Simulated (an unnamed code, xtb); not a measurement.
One start relaxed at several levels (xtb for GFN2-xTB, else the unnamed code in def2-TZVP with def2 ECPs; the unnamed code runs restricted): Sb2Br2, start arrangement: twisted.

```xyz
4

Sb     0.1805    -1.4631    -0.7068
Sb     1.0396     0.3579     1.2100
Br    -0.2201    -0.2489    -2.9580
Br    -1.0001     1.3542     2.4548
```
Charge 0, spin multiplicity 1.

Bonds are judged by distance (1.2 times the sum of covalent radii, 1.32 for bridging hydrogen, 1.5 where pieces are held stiffly; atoms across a flat four-ring of two O, N, S or halogen bridges, and doubly bridged s-block atoms, are not joined).

```
level        first stationary point  lowering from it (kcal/mol)                                          final structure  point group  Br–Sb bonds (Å)  Sb–Sb bonds (Å)  lowest mode (cm⁻¹)  rough cost (core-s, shared machine)
-----------  ----------------------  ---------------------------  -------------------------------------------------------  -----------  ---------------  ---------------  ------------------  -----------------------------------
GFN2-xTB                    minimum                          0.0  network as at the start; a trans-bent chain Br–Sb–Sb–Br          C2h            2.570            2.714                  38                                    -
PBE0-D3(BJ)                 minimum                          0.0    network as at the start; a cis-bent chain Br–Sb–Sb–Br          C2v            2.491            2.651                  58                                  500
```

Spin–orbit coupling is left out, which matters for heavy atoms.
PBE0-D3(BJ): Another start of this set ends 2.89 kcal/mol lower at this level (a trans-bent chain Br–Sb–Sb–Br; that end against this one: sorted bond angles differing by up to 9°; Br–Sb–Sb–Br torsions 180° against 0°; C2h).
